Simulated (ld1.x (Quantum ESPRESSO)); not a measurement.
Building the ultrasoft potential for Pb (LDA (PZ), scalar-relativistic).

lead (Pb), ultrasoft, made with ld1.x (Quantum ESPRESSO) 7.5 (LDA (PZ), scalar-relativistic). Core [Xe], reference 4f14 5d10 6s2 6p2. Waves: 6s (bound): rcut 1.40, rcutus 1.55 bohr; 6s channel at -0.15 Ry: rcut 1.40, rcutus 1.55 bohr; 6p (bound): rcut 2.10, rcutus 2.90 bohr; 6p channel at 2 Ry: rcut 2.10, rcutus 2.90 bohr; 5d (bound): rcut 1.70, rcutus 2.20 bohr; 5d channel at -1.25 Ry: rcut 1.70, rcutus 2.20 bohr; 4f (bound): rcut 0.60, rcutus 0.75 bohr; 4f channel at -9.15 Ry: rcut 0.60, rcutus 0.75 bohr. Local part: all-electron potential smoothed inside 2.10 bohr (lloc = -2). Core correction: a·sin(br)/r model core, default radius (core density twice the valence density). Augmentation charge: PSQ, inside the norm-conserving radii.

Does this generation succeed?

No. ld1.x (Quantum ESPRESSO) 7.5 stopped with "compute_chi: chi too large beyond r_c": the function χ = (ε − T − V_loc)φ does not vanish beyond the cutoff radius.

Timing: the calculation behind this lasted 0.62 s of wall time on one thread (processor not recorded).
